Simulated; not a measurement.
Gas-phase electronic energies from the program, PBE0-D4/def2-TZVP geometries. CCSD(T)/CBS adds triple-zeta CCSD(T) − MP2 to the extrapolated MP2 energy (def2 sets, frozen cores). Functionals use def2-TZVPP. For V outer-core shells are correlated without core-valence functions, which leaves a few kJ/mol of doubt a bond. Scalar relativity is left out up to krypton. Each species was taken in one conformer, which may not be the lowest.

Consider the substitution at a C–Si bond: `C[SiH2][Al]([F])[F]` + `[O]=[V]([OH])([OH])[OH]` → `C[O][V](=[O])([OH])[OH]` + `[F][Al]([F])[SiH3]`.

Task: Is it downhill or uphill in electronic energy at CCSD(T)/CBS, and by how much? (Estimate.)

Result: the program gave: Uphill: ΔE = +20.7 kcal/mol.

Task: What do these levels give: PBE-D4, ωB97X-V, ωB97M-V, PBE0, HF/def2-QZVPP, MP2/CBS(def2)? (An estimate is asked.)

Result: the program gave: PBE-D4 20.2, ωB97X-V 19.9, ωB97M-V 21.3, PBE0 20.9, HF/def2-QZVPP 18.2, MP2/CBS(def2) 21.3 kcal/mol.

Largest T1 diagnostic among the species: 0.032, so the coupled-cluster value is less sure than usual.

From PBE to PBE0 (25 % exact exchange), in def2-TZVPP and without D4, ΔE moves by +0.9 kcal/mol. In def2-TZVPP, CCSD(T) changes the Hartree–Fock value by +1.6 kcal/mol (the triples alone add −0.2 kcal/mol) and MP2 changes it by +2.1 kcal/mol.

Wall times of runs on species here (7 to 11 atoms): PBE-D4/def2-TZVPP single point (4 runs), 2.1 to 3.8 s each on 2 to 4 threads, plus one NVIDIA H100 GPU for one of the runs; CCSD(T)/def2-QZVPP single point, 3.7 min on one NVIDIA H100 GPU, with 3 threads. They ran on Arm Neoverse V1 or Arm Neoverse V2 (where recorded). Some hosts and some GPUs were shared, and the program was a development build.
